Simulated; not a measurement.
Trial structure: C2H11NSi2 (intended: SMILES C[SiH2][SiH2]CN), positions of C1 and Si2 exchanged.

```xyz
16

C     -1.1062    -0.0312    -0.7292
Si    -2.8039     0.5018    -0.1675
Si     0.2825    -0.0361     1.0201
C      1.9854    -0.5984     0.4847
N      2.5654     0.3691    -0.4387
H     -3.4957     0.5047    -1.0346
H     -3.1772    -0.2049     0.6018
H     -2.7466     1.5222     0.2640
H     -0.6088     0.9062    -1.7467
H     -1.1786    -1.3847    -1.2985
H      0.3653     1.3183     1.5862
H     -0.2357    -0.9606     2.0389
H      2.6250    -0.6794     1.3892
H      1.9114    -1.5977     0.0030
H      3.5540     0.0807    -0.6196
H      2.0638     0.2899    -1.3531
```
Charge 0, spin multiplicity 1.

Calculation: B3LYP (VWN5)/def2-TZVP, restricted.

After 16 energy evaluations the energy has fallen by 234.9 kcal/mol and it settles into the isomer that the exchange set up, SMILES NC[SiH2]C[SiH3]; no atom migrates. Against the start: Newly counted as bonds: C1–H9 (1.47 → 1.10 Å), C1–H10 (1.47 → 1.10 Å). The end point (C1): minimum.

Final geometry:
```xyz
16

C     -0.9269     0.0247    -0.5674
Si    -2.7180     0.4731    -0.2131
Si     0.2202    -0.0524     0.9251
C      1.9695    -0.5932     0.4419
N      2.5180     0.2634    -0.6207
H     -3.5045     0.5374    -1.4711
H     -3.3425    -0.5416     0.6712
H     -2.8032     1.7948     0.4553
H     -0.5289     0.7617    -1.2734
H     -0.9152    -0.9451    -1.0774
H      0.2693     1.2810     1.5742
H     -0.3120    -1.0335     1.9087
H      2.5910    -0.4726     1.3350
H      1.9779    -1.6695     0.2079
H      3.4898     0.0421    -0.8061
H      2.0156     0.1296    -1.4902
```

The intended structure (SMILES C[SiH2][SiH2]CN) lies 0.47 kcal/mol higher at this level. Bonds are judged by distance (1.2 times the sum of covalent radii, 1.32 for bridging hydrogen, 1.5 where pieces are held stiffly; atoms across a flat four-ring of two O, N, S or halogen bridges, and doubly bridged s-block atoms, are not joined).

The first relaxation and Hessian took about 25 core-minutes (a rough figure).
